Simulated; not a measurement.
Gas-phase electronic energies from the program, PBE0-D4/def2-TZVP geometries. CCSD(T)/CBS adds triple-zeta CCSD(T) − MP2 to the extrapolated MP2 energy (def2 sets, frozen cores). DFT in def2-TZVPP. For Se outer-core shells are correlated without core-valence functions, which leaves a few kJ/mol of doubt a bond. Scalar relativity is left out up to krypton. Each species was taken in one conformer, which may not be the lowest.

Reaction (formal exchange of groups at the Se–Si bond): `C[SiH](Cl)[SeH]` + `C#CSC` → `CSC#C[SeH]` + `C[SiH2]Cl`

`C[SiH](Cl)[SeH]`:

Cartesian coordinates in Å:
```
C 1.131 -0.374 0.118
Si -0.655 -0.276 -0.374
Cl -1.747 -1.397 0.968
Se -1.408 1.863 -0.491
H 1.747 0.175 -0.597
H 1.280 0.059 1.110
H 1.457 -1.416 0.145
H -0.916 -0.827 -1.723
H -0.889 2.194 0.843
```

`C#CSC`:

```xyz
8

C    -0.541   -2.208   -0.063
C     0.192   -1.267    0.113
S     1.263   -0.008    0.377
C     0.210    1.411    0.000
H    -1.189   -3.038   -0.219
H    -0.129    1.370   -1.034
H    -0.639    1.446    0.680
H     0.833    2.294    0.147
```

`CSC#C[SeH]`:

Cartesian coordinates in Å:
```
C 1.632 0.981 -0.551
S 1.459 -0.420 0.580
C -0.190 -0.605 0.646
C -1.386 -0.810 0.723
Se -3.164 -0.971 1.000
H 1.141 1.862 -0.142
H 1.220 0.733 -1.528
H 2.703 1.166 -0.641
H -3.414 -1.936 -0.088
```

`C[SiH2]Cl`:

Z-matrix (Å, degrees):
```
C
Si 1 1.857
H 1 1.092 2 110.8
H 1 1.094 2 110.0 3 119.8
H 1 1.092 2 110.8 3 -120.4
Cl 2 2.062 1 109.6 3 60.1
H 2 1.483 1 111.6 3 178.7
H 2 1.483 1 111.5 3 -58.5
```

Is it downhill or uphill in electronic energy at CCSD(T)/CBS, and by how much? (Best estimate.)

The program gave: Uphill: ΔE = +103.5 kJ/mol.

What do these levels give: r2SCAN0-D4, revPBE, BLYP, HF/def2-TZVPP, HF/def2-QZVPP, CCSD/CBS(def2)? (Estimate.)

The calculation gave: r2SCAN0-D4 97.5, revPBE 84.3, BLYP 81.9, HF/def2-TZVPP 96.4, HF/def2-QZVPP 96.1, CCSD/CBS(def2) 104.8 kJ/mol.

Largest T1 diagnostic among the species: 0.012.

Leaving LDA and LC-ωPBE aside and taking each functional with its dispersion term where it has one, the values, not all of them listed here, spread over 12.3 kJ/mol, from BLYP-D4 to ωB97M-V. From r2SCAN to r2SCAN0 (25 % exact exchange), in def2-TZVPP and without D4, ΔE moves by +4.0 kJ/mol. At CCSD(T), def2-SVP lies −13.4 kJ/mol from the extrapolated value and def2-TZVPP −9.3 kJ/mol.

Wall-clock times of runs on species here (8 to 9 atoms): BLYP-D4/def2-TZVPP single point (4 runs), 1.1 to 2.1 s each; CCSD(T)/def2-SVP single point (4 runs), 1.2 to 7.5 s each; r2SCAN0-D4/def2-TZVPP single point (4 runs), 2.8 to 6 s each; wB97M-V/def2-TZVPP single point (4 runs), 6.5 to 12 s each; PBE0-D4/def2-TZVP relaxation (4 runs), 17 to 37 s each; PBE0-D4/def2-TZVP vibrational analysis (4 runs), 74 s to 2.4 min each. They ran on 2 to 4 threads of Arm Neoverse V1 or Intel Xeon Platinum 8581C (where recorded). Some hosts were shared, and the program was a development build.
